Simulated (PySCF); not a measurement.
Metal–ligand bonds in Ta(F)4–Y. Isolated molecules, 0 K electronic values unless said otherwise. One relaxed conformer stands for each flexible species; it need not be the lowest. Multiplicities are imposed; where one is given, others were not computed. Strings in code marks are SMILES.

The charge on the central atom (Mulliken) from two functionals at the same geometries (PBE-D3(BJ)/def2-SVP), both in PySCF: PBE-D3(BJ)/def2-TZVP and TPSSh-D3(BJ)/def2-TZVP. 

| species | PBE-D3(BJ)/def2-TZVP (e) | TPSSh-D3(BJ)/def2-TZVP (e) |
|---|---|---|
| Y = OH ([Ta(F)4(OH)]) | 1.53 | 1.73 |
| Y = CH3 ([Ta(F)4(CH3)]) | 1.38 | 1.57 |
| Y = OCH3 ([Ta(F)4(OCH3)]) | 1.51 | 1.71 |

Over these rows, drawn at random from the members with no instability flagged (it was tested for open shells, ions and some series alone), PBE minus TPSSh-D3(BJ): mean -0.20 e, from -0.21 e to -0.18 e.
